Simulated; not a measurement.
Reactions of CHClFNSi, SMILES `N#C[SiH](F)Cl`.

Computed with an electronic-structure code on PBE0-D4/def2-TZVP structures; ΔE is electronic, products minus reactants. CCSD(T)/CBS is the MP2 limit (def2-TZVPP, def2-QZVPP) plus CCSD(T) − MP2 in def2-TZVPP, frozen cores. This one scheme is used for every species, atoms too. Functionals use def2-TZVPP. No spin–orbit coupling; open shells (•) take unrestricted orbitals. Spin–orbit coupling would lower the free atoms: a little for C, Cl, F, Si. For Se outer-core shells are correlated without core-valence functions, so the limit isn't a true one: a few kJ/mol of doubt a bond, and 10 to 20 or more in all where bonds break to atoms. Scalar relativity is left out up to krypton. Each species was taken in one conformer, which may not be the lowest.

| reaction | LDA (SPW92) (kJ/mol) |
| --- | --- |
| `N#C[SiH](F)Cl` + H₂ → `N#C[SiH2]Cl` + H–F | 112 |
| `N#C[SiH](F)Cl` + `F[SiH3]` → `N#C[SiH](Cl)[SiH2]F` + H–F | 129 |
| `N#C[SiH](F)Cl` + F• → `N#C[Si](F)Cl`• + H–F | -248 |
| `N#C[SiH](F)Cl` + `F[C](F)F`• → `N#C[Si](F)Cl`• + `FC(F)F` | -69 |
| `N#C[SiH](F)Cl` + `C[SeH]` → `C[Se][SiH](F)Cl` + `C#N` | -38 |
| `N#C[SiH](F)Cl` → C• + Cl• + F• + H• + N• + Si• | 2911 |
| `N#C[SiH](F)Cl` + H₂ → `F[SiH2]Cl` + `C#N` | 11 |
| `N#C[SiH](F)Cl` → H• + `N#C[Si](F)Cl`• | 426 |
| `N#C[SiH](F)Cl` → `F[Si]Cl` + `C#N` | 180 |
| `N#C[SiH](F)Cl` + CH₃SH → `CS[SiH](F)Cl` + `C#N` | -44 |

Problem. Give the CCSD(T)/CBS values in the same order. (Best estimate.)

Solution. The calculation gave: 116, 146, -171, -54, -37, 2533, 10, 425, 175, -38 kJ/mol.

Largest T1 diagnostic: 0.017, for `N#C[Si](F)Cl`•.

Wall-clock times of runs on species here (2 to 9 atoms): PBE0-D4/def2-TZVPP single point (16 runs), 0.05 to 7 s each; PBE0-D4/def2-TZVP relaxation (16 runs), 0.15 to 99 s each; CCSD(T)/def2-TZVPP single point (16 runs), 0.1 s to 7.1 min each; PBE0-D4/def2-TZVP vibrational analysis (16 runs), 0.15 s to 5.1 min each. They ran on 2 to 4 threads of various AMD EPYC, Arm Neoverse and Intel Xeon processors (where recorded). Some hosts were shared with other jobs. The program was a development build.
